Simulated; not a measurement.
Values are calculated unless marked as measured or tabulated.
The erbium ion Er67+, configuration 1s1.

Level of theory: Dirac Kohn-Sham, relativistic LDA (MacDonald-Vosko exchange, VWN5 correlation), spin-unpolarised, spherical densities, finite nucleus; Fermi nuclear charge, rms radius 5.2516 fm (a radial shooting solver on a logarithmic mesh with Libxc functionals).

Energy parts (eV):
total: -67044.70
kinetic: 76942.24
electron-nucleus: -144276.94
Hartree: 637.94
exchange-correlation: -347.93

Orbitals (lengths in bohr, moments of r in powers of bohr; <r^-3> diverges for s and p1/2; r(max) is where P^2 peaks):
| orbital | occ. | eigenvalue (eV) | <r^-3> | <r> | r(max) | <1/r> | small-component weight |
|---|---|---|---|---|---|---|---|
| 1s1/2 | 1 | -66474.41 | - | 0.02021 | 0.01282 | 77.98 | 6.54e-02 |

The highest occupied level is 1s1/2 at -66474 eV. The electron density at the nucleus is 3.718e+05 e/bohr^3.

Timing: the calculation behind this needed 0.02 s of wall time on one thread (processor not recorded).
